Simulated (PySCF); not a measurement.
An unknown gives this computed stick spectrum. Computed with PySCF 2.14.0, density-fitted response routines, TDDFT PBE0/def2-SVPD, vertical, gas phase, core orbitals frozen in the response. Geometries: GFN2-xTB, one conformer each.

```
state  E (eV)       f  main configurations (H = HOMO, L = LUMO)
   S1    6.00  0.0052                               H-1→L (98%)
   S2    6.86   0.212                                 H→L (95%)
   S3    7.08  0.0014                               H-2→L (86%)
   S4    7.63  0.0005     H-3→L (50%), H→L+2 (19%), H→L+1 (19%)
   S5    7.70  0.0030              H-1→L+2 (61%), H-1→L+1 (26%)
   S6    7.87  0.0063                  H→L+1 (67%), H→L+2 (20%)
   S7    8.12  0.0001                               H-4→L (77%)
   S8    8.18  0.0070                               H-5→L (85%)
```

Triplets computed (Tamm–Dancoff): 4.57, 5.44, 6.13 eV.

Question: Which structure fits? All have the formula C5H8N2O.
A. `CCCc1ncno1`
B. `CCOc1ncc[nH]1`
C. `COC1=CN=CN1C`

Answer: A. Its S1, at 6.00 eV, is the highest among the candidates; the nearest of the others has S1 at 5.63 eV. S1 is HOMO-1→LUMO (98%). Löwdin shares by element: HOMO nitrogen 48%, carbon 31% or more (atoms not listed hold the other 21%); LUMO carbon 36% or more, nitrogen 20% or more, oxygen 17% (atoms not listed hold the other 26%). At the same level the other candidates give, for their lowest levels:
- `COc1cncn1C`: 5.49 eV (f 0.003); 6.01 eV (f 0.013); 6.08 eV (f 0.175); 6.45 eV (f 0.004); 6.68 eV (f 0.004); T1 4.48 eV; HOMO -5.99, LUMO 0.55 eV
- `CCOc1ncc[nH]1`: 5.63 eV (f 0.004); 6.33 eV (f 0.068); 6.44 eV (f 0.112); 6.57 eV (f 0.054); 6.89 eV (f 0.013); T1 4.42 eV; HOMO -6.05, LUMO 0.73 eV

Shape of the structure used: `[CH3:1][CH2:2][CH2:3][c:4]1[n:5][cH:6][n:7][o:8]1`: C1–C2–C3–C4 64°, C2–C3–C4–N5 -115°.

Cost: 3 timed runs behind this (TDDFT PBE0/def2-SVPD; inputs of 16 atoms) took 39 to 54 s of wall time each, on one thread of Arm Neoverse V1 or Intel Xeon at 2.7 GHz (where recorded). Some hosts were shared with other jobs, which can slow a run.
